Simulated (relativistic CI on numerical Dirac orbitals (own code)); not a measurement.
Cf90+: sensitivity of the levels to the model

Base calculation: Dirac-Coulomb-Breit CI, KLI orbitals optimised for each configuration, model QED (radiative potential, 1s self-energy scaled to tabulated hydrogen-like ionisation energies), unscaled Slater integrals.

CI space (outside the closed core 1s2): 2s2.2p4, 2s.2p5, 2p6, 2s2.2p3.3s, 2s2.2p3.3p, 2s2.2p3.3d, 2p5.3s, 2p5.3p, 2p5.3d, 2s.2p4.3s, 2s.2p4.3p, 2s.2p4.3d, 2s2.2p3.4s, 2s2.2p3.4p, 2s2.2p3.4d, 2s2.2p3.4f. Levels of other configurations are missing.

Variants: (1) configuration mixing switched off; (2) non-relativistic limit. Shifts of the energy above 2s2.2p4 3P_2, in eV, for the lowest level and the first level of each name with at least 55 % of one term (blank where a level changes its place among those of its configuration and J or its character, or is not in the variant):

| Level | Base | Δ(1) | Δ(2) |
| --- | --- | --- | --- |
| 2s2.2p4 3P_2 | 0.0 | 0.0 | 0.0 |
| 2s2.2p4 1S_0 | 94.9 | +1.6 |  |
| 2s2.2p4 3P_1 | 5423.4 | -1.3 | -5423.4 |
| 2s2.2p4 1D_2 | 5438.9 | -1.3 | -5384.8 |
| 2s.2p5 3P°_2 | 6074.3 | -0.5 | -5637.0 |
| 2s.2p5 1P°_1 | 6204.8 | 0.0 |  |
| 2s2.2p4 3P_0 | 10929.2 | +4.4 |  |
| 2s.2p5 3P°_0 | 11525.8 | -1.2 | -11088.6 |
| 2s.2p5 3P°_1 | 11569.7 | -1.0 |  |
| 2p6 1S_0 | 12335.8 | -7.6 | -11315.3 |
| 2s2.2p3.3p 3P_0 | 16789.3 | -1.4 | -321.9 |
| 2s2.2p3.3d 3P°_0 | 16899.4 | -1.4 |  |
| 2s2.2p3.3s 3S°_1 | 20370.3 | -1.5 |  |
| 2s2.2p3.3s 3D°_3 | 20372.6 | -1.5 | -3975.9 |

At this charge energies of transitions that change n are usually good to better than 1 %, and those within a shell (Δn = 0) to a few per cent.

Ionisation energy from the two ground configurations alone: base 29981.7 eV. The NIST ASD value (theoretical) is 30000 eV.

LS names give the leading component of a level, which can be under half, so a name can repeat, a term be missing and a line seem to break the LS rules.

Time and hardware: 3 timed runs behind this took 0.3 to 1.1 s of wall time each, on one thread (processor not recorded).
